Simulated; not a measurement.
Pr2+, configuration [Xe] 4f2.75 5d0.25 (fractional occupations, a model configuration). Calculated with a radial shooting solver on a logarithmic mesh with Libxc functionals: scalar-relativistic Kohn-Sham, PBE, spin-unpolarised, spherical densities, finite nucleus; Fermi nuclear charge, rms radius 4.8919 fm.

Normalised radial functions P(r) = r R(r), r in bohr:

r              5s      4f
0.003406   0.0914  0.0000
0.005418   0.1208  0.0000
0.008616   0.1449  0.0000
0.0137     0.1433  0.0001
0.02179    0.0836  0.0003
0.03439   -0.0524  0.0014
0.05469   -0.2113  0.0070
0.08698   -0.1907  0.0297
0.1383     0.1441  0.1058
0.22       0.3360  0.2980
0.3499    -0.1946  0.6214
0.5521    -0.4771  0.9041
0.878      0.4161  0.8983
1.396      0.9660  0.6335
2.221      0.4800  0.3259
3.532      0.0701  0.1132
5.573      0.0022  0.0213
8.863      0.0000  0.0012
14.1       0.0000  0.0000

5s: eigenvalue -52.567 eV, 4 radial nodes at r = 0.0296, 0.117, 0.308, 0.736 bohr, <r> = 1.50 bohr, 90 % of the charge inside 2.16 bohr. 4f: eigenvalue -15.059 eV, 0 radial nodes, <r> = 1.11 bohr, 90 % of the charge inside 1.96 bohr.

Run time: the run behind this took 0.16 s (wall time) on one thread (processor not recorded).
